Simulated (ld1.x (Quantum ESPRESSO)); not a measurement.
# Pt (Z = 78) PAW: all-electron and pseudo phase curves

platinum (Pt), PAW, made with ld1.x (Quantum ESPRESSO) 7.5 (LDA (PZ), fully relativistic). Core [Xe] 4f14, reference 5d9 6s0 6p1. Waves: 6s (bound, empty): rcut 1.75, rcutus 1.95 bohr; 6s channel at 0.75 Ry: rcut 1.75, rcutus 1.95 bohr; 6p (bound): rcut 2.25, rcutus 2.85 bohr; 6p channel at 0.7 Ry: rcut 2.25, rcutus 2.85 bohr; 5d (bound): rcut 1.65, rcutus 1.90 bohr; 5d channel at 2.8 Ry: rcut 1.65, rcutus 1.90 bohr. Local part: all-electron potential smoothed inside 1.50 bohr (lloc = -1). Core correction: Bessel-smoothed model core, default radius (core density twice the valence density). Augmentation charge: PSQ, inside the norm-conserving radii.

Open shells are filled in proportion to 2j + 1 (rel_dist='average').

The phase is arctan(r·u′/u) with u = r·R(r), unwrapped; energies in Ry, scanned from -3 to 5 Ry. A pole is an energy at which the radial function vanishes at the test radius. The pseudo phase is shifted by a multiple of π to meet the all-electron one at the reference energy, and phase errors are pseudo minus all-electron; the curves can meet again beyond the range given. Levels narrower than the energy grid can be missing from the lists of poles.

```csv
channel,radius (bohr),reference energy (Ry),"poles, all-electron","poles, pseudo",unbroken range about the reference energy with phases within 0.05 rad,phase error 1 Ry above the reference energy (rad)
s,3.12,-0.54,0.37,0.37,below 2.4,-0.000
p1/2,3.12,-0.18,1.29,1.29,below 3.6,-0.000
p3/2,3.12,-0.14,1.71,1.71,below 3.5,-0.000
d3/2,3.12,-0.67,"-0.53, 3.66","-0.53, 3.66",the whole range,-0.001
d5/2,3.12,-0.57,"-0.41, 3.79","-0.41, 3.79",the whole range,-0.000
```

The ghost test of this file was not conclusive.

Phases in the d3/2 channel:

| E (Ry) | all-electron | pseudo |
| --- | --- | --- |
| -3.00 | 1.383 | 1.383 |
| -2.76 | 1.375 | 1.375 |
| -2.52 | 1.365 | 1.364 |
| -2.28 | 1.353 | 1.352 |
| -2.04 | 1.338 | 1.337 |
| -1.80 | 1.319 | 1.318 |
| -1.56 | 1.292 | 1.292 |
| -1.32 | 1.249 | 1.249 |
| -1.08 | 1.161 | 1.160 |
| -0.84 | 0.732 | 0.732 |
| -0.60 | -1.456 | -1.456 |
| -0.36 | -1.707 | -1.707 |
| -0.12 | -1.796 | -1.796 |
| 0.12 | -1.864 | -1.865 |
| 0.36 | -1.939 | -1.939 |
| 0.60 | -2.039 | -2.040 |
| 0.84 | -2.199 | -2.201 |
| 1.08 | -2.496 | -2.499 |
| 1.32 | -3.065 | -3.069 |
| 1.56 | -3.742 | -3.745 |
| 1.80 | -4.146 | -4.147 |
| 2.04 | -4.351 | -4.352 |
| 2.28 | -4.468 | -4.468 |
| 2.52 | -4.543 | -4.543 |
| 2.76 | -4.596 | -4.596 |
| 3.00 | -4.636 | -4.635 |
| 3.24 | -4.667 | -4.667 |
| 3.48 | -4.694 | -4.694 |
| 3.72 | -4.718 | -4.718 |
| 3.96 | -4.740 | -4.740 |
| 4.20 | -4.761 | -4.762 |
| 4.44 | -4.783 | -4.784 |
| 4.68 | -4.805 | -4.807 |
| 4.92 | -4.830 | -4.832 |

Timing: the run behind this took 4.2 s of wall time on one thread (processor not recorded).
